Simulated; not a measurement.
All-electron atom: U3+ in [Xe] 4f14 5d10 5f3 6s1.5 6p6 6f0.5 (fractional occupations, a model configuration).

Method: scalar-relativistic Kohn-Sham, r2SCAN, spin-polarised, spherical densities, finite nucleus; open shells are filled with parallel spins first (spin-orbit coupling, left out, can overturn this in heavy ions); meta-GGA in the generalised Kohn-Sham scheme; Fermi nuclear charge, rms radius 5.8571 fm; computed with a radial shooting solver on a logarithmic mesh with Libxc functionals.

Energy parts (hartree):
part                       energy
total                 -27962.2780
kinetic                32841.0521
electron-nucleus      -70653.3415
Hartree                10321.3424
exchange-correlation    -471.3310

Orbitals (lengths in bohr, moments of r in powers of bohr; <r^-3> diverges for s and p1/2; r(max) is where P^2 peaks):
| orbital | occ. | eigenvalue (hartree) | <r^-3> | <r^2> | <1/r> | r(max) |
|---|---|---|---|---|---|---|
| 1s up | 1 | -4265.791 | - | 0.0002620 | 122.6 | 0.008129 |
| 1s down | 1 | -4265.790 | - | 0.0002620 | 122.6 | 0.008129 |
| 2s up | 1 | -799.7927 | - | 0.003912 | 28.91 | 0.04830 |
| 2s down | 1 | -799.7925 | - | 0.003912 | 28.91 | 0.04830 |
| 2p up | 3 | -664.9800 | 47520 | 0.003497 | 24.15 | 0.04127 |
| 2p down | 3 | -664.9796 | 47520 | 0.003497 | 24.15 | 0.04127 |
| 3s up | 1 | -203.2342 | - | 0.02502 | 10.67 | 0.1366 |
| 3s down | 1 | -203.2186 | - | 0.02502 | 10.67 | 0.1366 |
| 3p up | 3 | -165.6675 | 11550 | 0.02684 | 9.328 | 0.1394 |
| 3p down | 3 | -165.6514 | 11550 | 0.02683 | 9.329 | 0.1394 |
| 3d up | 5 | -132.8925 | 1280 | 0.02238 | 8.645 | 0.1141 |
| 3d down | 5 | -132.8802 | 1280 | 0.02238 | 8.645 | 0.1141 |
| 4s up | 1 | -52.84648 | - | 0.1156 | 4.649 | 0.3044 |
| 4s down | 1 | -52.83711 | - | 0.1156 | 4.648 | 0.3044 |
| 4p up | 3 | -40.52730 | 3035 | 0.1347 | 4.098 | 0.3251 |
| 4p down | 3 | -40.52012 | 3034 | 0.1347 | 4.097 | 0.3251 |
| 4d up | 5 | -28.03260 | 306.9 | 0.1473 | 3.699 | 0.3283 |
| 4d down | 5 | -28.02417 | 306.8 | 0.1473 | 3.698 | 0.3283 |
| 4f up | 7 | -14.81308 | 68.34 | 0.1474 | 3.351 | 0.2861 |
| 4f down | 7 | -14.79822 | 68.33 | 0.1473 | 3.351 | 0.2862 |
| 5s up | 1 | -12.56181 | - | 0.5011 | 2.082 | 0.6348 |
| 5s down | 1 | -12.51427 | - | 0.4989 | 2.088 | 0.6340 |
| 5p up | 3 | -8.77514 | 705.1 | 0.6361 | 1.800 | 0.7044 |
| 5p down | 3 | -8.70829 | 711.7 | 0.6319 | 1.807 | 0.7031 |
| 5d up | 5 | -4.73049 | 58.34 | 0.8884 | 1.494 | 0.7965 |
| 5d down | 5 | -4.63973 | 59.19 | 0.8808 | 1.503 | 0.7942 |
| 5f up | 3 | -1.10938 | 6.009 | 2.230 | 0.9623 | 1.053 |
| 5f down | 0 | -1.00384 | 5.986 | 2.291 | 0.9571 | 1.047 |
| 6s up | 1 | -2.80358 | - | 2.368 | 0.9038 | 1.349 |
| 6s down | 0.5 | -2.69729 | - | 2.432 | 0.8910 | 1.356 |
| 6p up | 3 | -1.84651 | 125.7 | 3.407 | 0.7393 | 1.591 |
| 6p down | 3 | -1.77090 | 118.2 | 3.516 | 0.7236 | 1.606 |
| 6f up | 0.5 | -0.37778 | 0.3684 | 28.42 | 0.2446 | 4.589 |

The highest occupied level is 6f up at -10.280 eV. The configuration is held as typed, so some empty levels lie below it. Summed over all electrons, <r^2> = 63.94 bohr^2, which gives a Langevin (diamagnetic) susceptibility term of -50.6 x 10^-6 cm^3/mol. The electron density at the nucleus is 6.762e+06 e/bohr^3 (large components only). Spin moment in Bohr magnetons: 4. The density falls to 0.001 e/bohr^3 at r = 3.81 bohr. The spin density at the nucleus is 706.6 e/bohr^3 (1s 2.9, 2s 0.9, 3s -8.9, 4s 12.8, 5s -41.8, 6s 740.7).

Run time: the calculation behind this took 0.32 s of wall time on one thread (processor not recorded).
